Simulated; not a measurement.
## Ligand exchange: CH3Br + Zn(CH3)Br → C2H6 + ZnBr2

Gas-phase species: CH3Br (bromomethane) `CBr`, singlet; Zn(CH3)Br, singlet; C2H6 (ethane) `CC`, singlet; ZnBr2 `[Br][Zn][Br]`, singlet. The partners trade Br for CH3: C–Br and Zn–CH3 bonds give way to C–CH3 and Zn–Br.

Shapes, held fixed at every level: PBE0-D4/def2-TZVP. Programs: an electronic-structure code. The zero-point and thermal change to 298 K, harmonic and unscaled (PBE0-D4/def2-TZVP), is +7.6 kJ/mol.

| level | kind | ΔH(298 K) (kJ/mol) | core time (sum over the molecules) |
| --- | --- | --- | --- |
| HF/def2-SVP | Hartree–Fock | -201.4 | – |
| HF/def2-TZVPP | Hartree–Fock | -191.4 | – |
| SPW92/def2-TZVPP | LDA | -139.4 | 8.2 s |
| PBE-D4/def2-TZVPP | GGA | -139.8 | 15 s |
| BHLYP-D4/def2-TZVPP | global hybrid | -168.0 | 21 s |
| wB97M-V/def2-TZVPP | range-separated hybrid | -152.4 | 76 s |
| wB97X-V/def2-TZVPP | range-separated hybrid | -155.1 | 50 s |

wB97X-V/def2-TZVPP gives ΔH(298 K) = -155.1 kJ/mol; the levels span -201.4 to -139.4. The median of the levels is -155.1. No measured value is set beside it here. Relativity is left out for Br, Zn. Core time is wall time times threads, on shared x86 and Arm servers, and rough.

Time and hardware: 32 timed runs behind this (inputs of 3 to 8 atoms) needed 0.35 to 59 s of wall time each (median 3.7 s), on 2 to 4 threads of Arm Neoverse V1 (where recorded), plus one NVIDIA H100 GPU for one of the runs. Some hosts and some GPUs were shared with other jobs. The program was a development build.
